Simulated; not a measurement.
C2H7GaOSi can be A, `O/[C]([GaH2])=C/[SiH3]`, or B, `C=[CH][Ga]([OH])[SiH3]`.

Calculated with an electronic-structure code (gas phase, PBE0-D4/def2-TZVP geometries, no zero-point term in ΔE). CCSD(T)/CBS adds triple-zeta CCSD(T) − MP2 to the extrapolated MP2 energy (def2 sets, frozen cores). Functionals use def2-TZVPP. B3LYP here is the variant with VWN-RPA as its local correlation; programs differ in this. For Ga outer-core shells are correlated without core-valence functions, which leaves a few kJ/mol of doubt a bond. Scalar relativity is left out up to krypton. Each species was taken in one conformer, which may not be the lowest.

A:

```xyz
12

O    -1.4190    0.6151    1.7619
C    -0.6658    0.2169    0.6915
Ga   -1.6690   -0.7567   -0.7047
C     0.6419    0.5245    0.7089
Si    1.9126    0.1323   -0.5708
H    -2.3324    0.3397    1.6368
H    -3.1901   -0.8834   -0.2912
H    -1.1187   -1.3415   -2.0362
H     0.9867    1.0732    1.5896
H     1.3127   -0.6102   -1.7090
H     2.5344    1.3818   -1.0904
H     3.0066   -0.6917    0.0137
```

B:

Z-matrix (Å, degrees):
```
Si
Ga 1 2.403
H 1 1.489 2 111.4
H 1 1.488 2 110.6 3 120.0
H 1 1.488 2 110.6 3 -120.0
C 2 1.953 1 127.0 3 -0.1
O 2 1.796 1 114.2 3 179.9
C 6 1.333 2 120.7 1 0.0
H 6 1.089 2 121.5 1 -180.0
H 7 0.959 2 114.4 1 -180.0
H 8 1.088 6 122.6 2 180.0
H 8 1.088 6 122.0 2 0.0
```

(1) Which is lower in electronic energy at CCSD(T)/CBS, and by how much? (An estimate is asked.)

(2) Give E(B) − E(A) in kJ/mol with BLYP-D4, B3LYP-D4, HF/def2-TZVPP, r2SCAN-D4, CCSD/def2-TZVPP, PBE0-D4, B2PLYP. (An estimate is asked.)

(3) Does the order hold for the free energy at 298.15 K (harmonic terms from PBE0-D4)? (An estimate is asked.)

Largest T1 diagnostic: 0.014.

## Answers

(1) Computed: B, by 160.5 kJ/mol.

(2) The calculation gave: BLYP-D4 -146.6, B3LYP-D4 -148.9, HF/def2-TZVPP -159.7, r2SCAN-D4 -147.1, CCSD/def2-TZVPP -162.6, PBE0-D4 -146.4, B2PLYP -157.6. None reverses the order clearly.

(3) The calculation gave: Yes: G(B) − G(A) = -152.4 kJ/mol, for one conformer each. Modes under 60 cm⁻¹, often nearly free rotors, make the harmonic entropy too high.

Leaving LDA and LC-ωPBE aside and taking each functional with its dispersion term where it has one, the values, not all of them listed here, spread over 20.7 kJ/mol, from B2PLYP to B97M-V. LDA lies +20.9 kJ/mol from PBE without D4. The D4 term adds +4.9 kJ/mol with B3LYP and +2.3 kJ/mol with PBE0; it sums over pairs of atoms, weighted by their polarisabilities, and B3LYP, whose exchange is more repulsive, gets the larger term.

Wall times of runs on species here (12 atoms): BLYP-D4/def2-TZVPP single point (2 runs), 1.4 to 2 s each; PBE0-D4/def2-TZVPP single point (2 runs), 2.5 to 3.3 s each; r2SCAN-D4/def2-TZVPP single point (2 runs), 3 to 4.2 s each; B97M-V/def2-TZVPP single point (2 runs), 5.5 to 6.5 s each; PBE0-D4/def2-TZVP relaxation (2 runs), 52 to 66 s each; CCSD(T)/def2-TZVPP single point (2 runs), 2.4 to 3.2 min each. They ran on 4 threads of Intel Xeon Platinum 8581C. The hosts were shared, and the program was a development build.
